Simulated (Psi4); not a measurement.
CrF$_{2}$O$_{2}$ (SMILES [O]=[Cr](=[O])([F])[F]), singlet, at a GFN2-xTB geometry (such geometries of metal compounds can be far from the true shape).

Psi4 was given this input:
```
memory 2 GB

molecule {
0 1
  Cr    0.05209847   -0.00918190    0.01711959
  O     1.23511899   -0.33445517   -0.92728600
  O     0.50205912    0.02829272    1.49812372
  F    -0.56708148    1.48699299   -0.39379254
  F    -1.11600608   -1.19036352   -0.15927100
}

set basis sto-3g

energy('b3lyp')
print_variables()
```

**Question.** What is the computed dipole moment (B3LYP/STO-3G (Psi4))?

**Answer.** 1.21 D

**Question.** Predict the total energy from B3LYP/STO-3G.

**Answer.** -1378.9093 Eh

**Question.** Give the nuclear repulsion energy at the level B3LYP/STO-3G.

**Answer.** 355.1728 Eh

**Question.** Give the number of basis functions at the level B3LYP/STO-3G.

**Answer.** 38
